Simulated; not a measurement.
The lawrencium ion Lr3+, 100 electrons, occupied as [Xe] 4f14 5d10 5f14 6s1.5 6p6 6d0.5 (fractional occupations, a model configuration).

Calculated with a radial shooting solver on a logarithmic mesh with Libxc functionals: Dirac Kohn-Sham, PBE, spin-unpolarised, spherical densities, finite nucleus; open shells fill j = l - 1/2 first; Fermi nuclear charge, rms radius 5.95 fm (estimated from 0.836 A^(1/3) + 0.57 fm).

Energy parts (eV):
| part | energy |
|---|---|
| total | -1026512.81 |
| kinetic | 1350918.87 |
| electron-nucleus | -2734810.00 |
| Hartree | 373531.21 |
| exchange-correlation | -16152.90 |

Orbitals (lengths in bohr, moments of r in powers of bohr):
orbital,occ.,eigenvalue (eV),<r^4>,<1/r>,small-component weight
1s1/2,2,-153279.8,1.047e-07,152.6,1.67e-01
2s1/2,2,-29966.36,0.00001331,39.72,4.03e-02
2p1/2,2,-29068.91,7.271e-06,39.87,4.06e-02
2p3/2,4,-22238.75,0.00001720,26.01,3.25e-02
3s1/2,2,-7845.645,0.0004737,14.21,1.40e-02
3p1/2,2,-7421.211,0.0003909,14.16,1.41e-02
3p3/2,4,-5801.792,0.0007287,10.47,1.16e-02
3d3/2,4,-5135.318,0.0004474,10.38,1.15e-02
3d5/2,6,-4831.788,0.0005293,9.735,1.10e-02
4s1/2,2,-2144.174,0.009119,6.091,5.32e-03
4p1/2,2,-1943.495,0.008986,5.992,5.23e-03
4p3/2,4,-1498.106,0.01552,4.733,4.30e-03
4d3/2,4,-1182.556,0.01527,4.562,4.08e-03
4d5/2,6,-1104.947,0.01757,4.334,3.87e-03
4f5/2,6,-689.1675,0.01575,4.103,3.53e-03
4f7/2,8,-667.2335,0.01682,4.018,3.44e-03
5s1/2,2,-522.4525,0.1443,2.780,1.89e-03
5p1/2,2,-437.6993,0.1641,2.670,1.78e-03
5p3/2,4,-319.4683,0.2879,2.182,1.42e-03
5d3/2,4,-195.6472,0.4292,1.964,1.19e-03
5d5/2,6,-178.3381,0.5046,1.871,1.11e-03
5f5/2,6,-40.8135,2.457,1.379,6.47e-04
5f7/2,8,-38.1144,2.847,1.337,6.13e-04
6s1/2,1.5,-97.8104,3.362,1.160,4.67e-04
6p1/2,2,-71.7095,5.149,1.039,3.81e-04
6p3/2,4,-52.6507,10.76,0.8335,2.62e-04
6d3/2,0.5,-25.2972,45.96,0.5829,1.25e-04
6d5/2,0,-23.9918,55.38,0.5519,1.13e-04

The highest occupied level is 6d3/2 at -25.297 eV. Summed over all electrons, <r^2> = 47.88 bohr^2, which gives a Langevin (diamagnetic) susceptibility term of -37.9 x 10^-6 cm^3/mol.

Cost: the calculation behind this took 0.27 s of wall time on one thread (processor not recorded).
